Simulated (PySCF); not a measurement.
Isomers of C8H8Cl (doublet state), one GFN2-xTB conformer each. Single-point energies are computed at B3LYP/pcH-1 (PySCF, gas phase, no added dispersion term), electronic only. GFN2-xTB treats the open shell by occupation alone, and not every SCF solution was tested for stability.

```
             SMILES  GFN2-xTB relative energy (kJ/mol)
Cl/C=C/C#CC1C[CH]C1                              104.2
 Cl/C=C/C#C[C]1CCC1                                0.0
 Cl/[C]=C\C#CC1CCC1                              108.1
```

Conformers: `[Cl:1]/[C:2]=[CH:3]\[C:4]#[C:5][CH:6]1[CH2:7][CH2:8][CH2:9]1` (doublet state) with C5–C6–C7–C8 130°, C6–C7–C8–C9 -11°, C7–C8–C9–C6 11°, C5–C6–C9–C8 -130°.

Question: What does B3LYP/pcH-1 give for the same structures?

Answer: 
| SMILES | B3LYP/pcH-1 E (Eh) | B3LYP/pcH-1 (kJ/mol) | GFN2-xTB (kJ/mol) | point group |
| --- | --- | --- | --- | --- |
| Cl/C=C/C#C[C]1CCC1 | -769.75243 | 0.0 | 0.0 | near Cs |
| Cl/C=C/C#CC1C[CH]C1 | -769.71942 | 86.7 | 104.2 | Cs |
| Cl/[C]=C\C#CC1CCC1 | -769.70293 | 130.0 | 108.1 | Cs |

Both levels put the same isomer lowest; measured from each level's own lowest isomer, the values differ by up to 21.9 kJ/mol (Cl/[C]=C\C#CC1CCC1: 108.1 against 130.0).

Timing: 3 timed runs behind this (inputs of 17 atoms) took 1.9 to 2.2 min of wall time each, on one thread of Arm Neoverse V1 or Arm Neoverse V2. The hosts were shared with other jobs, which can slow a run.
